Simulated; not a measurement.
The numbers below are computed, except where a source is named.
Question: Species: Fr26+. Configuration: [Kr] 4d10 4f14 5s1. Level of theory: Dirac Kohn-Sham, exchange-only PBE, spin-unpolarised, spherical densities, finite nucleus; Fermi nuclear charge, rms radius 5.6951 fm (a radial shooting solver on a logarithmic mesh with Libxc functionals).

Spin-orbit splittings of the eigenvalues, e(l+1/2) - e(l-1/2), with zeta = 2 splitting/(2l+1) and mean radii in bohr:

shell  occ.  splitting (eV)  zeta (eV)  <r> j=l-1/2  <r> j=l+1/2
2p        6            2912       1941      0.05009      0.05964
3p        6           662.5      441.6       0.1504       0.1676
3d       10               ?          ?       0.1450       0.1501
4p        6           170.8      113.9       0.3464       0.3802
4d       10           32.36      12.94       0.3778       0.3879
4f       14           8.274      2.364       0.3771       0.3818

Estimate the 3d splitting.

Answer: 138.4 eV (zeta = 55.37 eV).

Timing: the run behind this needed 0.13 s (wall time) on one thread (processor not recorded).
